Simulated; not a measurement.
Ideal-gas functions of BFGeH4S (`F[BH][GeH2][SH]`) at 500 K and 1 bar, from a frequency run at PBE0-D4/def2-TZVP.

Molar mass 138.52 g/mol, point group C1 (symmetry number 1), electronic degeneracy 1, moments of inertia 96.971, 245.245, 316.977 u Å². Harmonic wavenumbers (cm⁻¹, unscaled): 39, 105, 171, 226, 392, 415, 545, 631, 680, 787, 798, 862, 1098, 1317, 2137, 2164, 2599, 2712.

Use S(trans) = R[1.5 ln M + 2.5 ln T − 1.1517]; rotational temperatures θ = 24.2544 K / I; S(rot) = R[ln(√π/σ · √(T³/θAθBθC)) + 1.5]; for each mode x = 1.438777 ν̃/T, S = R[x/(eˣ − 1) − ln(1 − e⁻ˣ)] and H = RT x/(eˣ − 1); 1 cm⁻¹ = 0.0119627 kJ/mol; R = 8.31446 J/(mol·K).

Question: By hand: the entropy, in J/(mol·K).

Answer: Translation 181.1. Rotation: θ = 0.2501, 0.0989, 0.0765 K, giving 120.8. Vibration, mode by mode: 26.50, 18.30, 14.29, 12.04, 7.74, 7.32, 5.38, 4.41, 3.94, 3.09, 3.02, 2.61, 1.53, 0.92, 0.13, 0.12, 0.04, 0.03, in all 111.4. Electronic 0.0. Sum 413.3 J/(mol·K).

Question: By hand: H − E and G − E in kJ/mol, counted from the electronic energy.

Answer: Zero-point energy ½ × 17678 × 0.0119627 = 105.7; thermal vibration 26.8; translation, rotation and pV give 4 RT = 16.6. H − E = 149.1 kJ/mol, and G − E = 149.1 − 500 × 413.3/1000 = -57.6 kJ/mol.

Vibration gives 27 % of the entropy, 44.8 J/(mol·K) of it from the modes under 150 cm⁻¹: soft modes count most, and the harmonic formula is weakest for them. The sum counts one conformer and one mirror image; others add a mixing term.

Wall-clock times of runs on this molecule (8 atoms): PBE0-D4/def2-TZVP relaxation, 27 s; PBE0-D4/def2-TZVP vibrational analysis, 81 s. They ran on 4 threads (processor not recorded). The program was a development build.
